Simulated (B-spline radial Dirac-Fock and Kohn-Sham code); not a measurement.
Calculated with a radial finite-basis atomic code, using Dirac-Fock densities.

Q: This computed X-ray form factor belongs to an atom or ion in its tabulated ground configuration. Which?

```
sin θ/λ (Å⁻¹)      f₀
          0.1  82.329
          0.2  77.812
         0.35  68.312
          0.4  65.014
          0.5  58.787
          0.7  48.554
            1  37.882
            3  13.033
            4   9.748
```

A: Bk¹³⁺, with 84 electrons in [Xe] 4f14 5d10 5f2 6s2 6p2. f₀ tends to the number of electrons as s goes to zero, which the first rows give only roughly, and the rate of fall reflects the nuclear charge, 97.

Q: This computed X-ray form factor belongs to an atom or ion in its tabulated ground configuration. Which?

```tsv
sin θ/λ (Å⁻¹)	f₀
0.3	25.699
0.35	25.591
0.4	25.468
0.8	23.958
0.9	23.453
1.2	21.708
1.4	20.405
1.6	19.040
4	7.201
```

A: Rn⁶⁰⁺, with 26 electrons in [Ar] 3d8. f₀ tends to the number of electrons as s goes to zero, which the first rows give only roughly, and the rate of fall reflects the nuclear charge, 86.

Q: This computed X-ray form factor belongs to an atom or ion in its tabulated ground configuration. Which?

```csv
sin θ/λ (Å⁻¹),f₀
0.07,74.579
0.22,71.040
0.27,69.197
0.42,62.430
0.66,50.719
1.03,37.043
2.52,15.141
3.94,9.922
4.93,7.244
```

A: Bk²²⁺, with 75 electrons in [Xe] 4f14 5d7. f₀ tends to the number of electrons as s goes to zero, which the first rows give only roughly, and the rate of fall reflects the nuclear charge, 97.

Q: This computed X-ray form factor belongs to an atom or ion in its tabulated ground configuration. Which?

```tsv
sin θ/λ (Å⁻¹)	f₀
0.05	47.936
0.2	46.986
0.5	42.182
0.7	37.618
1	30.414
1.8	17.838
2	16.290
3	11.306
4	7.570
```

A: At³⁷⁺, with 48 electrons in [Kr] 4d10 4f2. f₀ tends to the number of electrons as s goes to zero, which the first rows give only roughly, and the rate of fall reflects the nuclear charge, 85.
